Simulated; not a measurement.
C$_{3}$H$_{7}$O, doublet, at a GFN2-xTB geometry; R2SCAN/STO-3G.

This input is right and runs as meant.

Input for the program:
Input:
```yaml
crystal:
  periodic: [false, false, false]
  atoms:
    - {symbol: O, position_ang: [0.08881149, 1.41624147, -0.02329658]}
    - {symbol: C, position_ang: [0.00962973, 0.14136308, 0.27258208]}
    - {symbol: H, position_ang: [0.01101452, 0.11356863, 1.39709535]}
    - {symbol: C, position_ang: [-1.32014766, -0.54404154, -0.11876877]}
    - {symbol: C, position_ang: [1.24109746, -0.70477262, -0.12589560]}
    - {symbol: H, position_ang: [-1.36361392, -0.61281193, -1.20330932]}
    - {symbol: H, position_ang: [1.26961269, -0.77806021, -1.21063645]}
    - {symbol: H, position_ang: [-2.16293297, 0.05262281, 0.21942231]}
    - {symbol: H, position_ang: [2.15372551, -0.21826934, 0.20741092]}
    - {symbol: H, position_ang: [-1.38199246, -1.54074182, 0.30800656]}
    - {symbol: H, position_ang: [1.18021755, -1.70153345, 0.30087704]}
basis:
  gaussian:
    orbitals: STO-3G
hamiltonian:
  xc: r2scan
magnetization: {spin_polarized: true, initial_magnetization: 1}
```

It converges to -191.13281 Eh.

Edit:
```diff
 crystal:
-  periodic: [false, false, false]
+  periodic: [true, true, true]
   atoms:
```

**Question.** Predict the outcome of the edited job.

**Answer.** periodic was left true beside a Gaussian basis. The program stops before any SCF cycle: `Error: YAML parse error: error: line 2 column 3: crystal: missing field 'lattice' (a structure is typed as 'lattice' and 'atoms', a molecule's as 'atoms' in Å alone, or read from a run's directory, 'checkpoint')`.

Edit:
```diff
   xc: r2scan
+total_charge: 1
 magnetization: {spin_polarized: true, initial_magnetization: 1}
```

**Question.** What happens when this is run?

**Answer.** The charge was typed as 1. The program stops before any SCF cycle: `Error: a molecule whose nuclei and cores have a total charge of 33 cannot have a net charge of 1 together with 1 unpaired electrons`.

Edit:
```diff
   xc: r2scan
-magnetization: {spin_polarized: true, initial_magnetization: 1}
```

**Question.** What does the program do after this edit?

**Answer.** The magnetization block was left out for an open shell. The run ends without an error, but with the result of another method (restricted open-shell): -191.13187 Eh against -191.13281 Eh for the correct input (0.589 kcal/mol).

Edit:
Input:
```diff
   gaussian:
-    orbitals: STO-3G
+    orbitals_basis: STO-3G
 hamiltonian:
```

**Question.** What happens when this is run?

**Answer.** A key is misspelt. The program stops before any SCF cycle: `Error: YAML parse error: error: line 17 column 5: unknown field 'orbitals_basis', expected one of orbitals, fitting, final_grid, nuclear_model, ghost_atoms, point_charges, symmetry_tolerance_ang, pivot_positions_ang, initial_orbitals, maximum_overlap, occupati`.
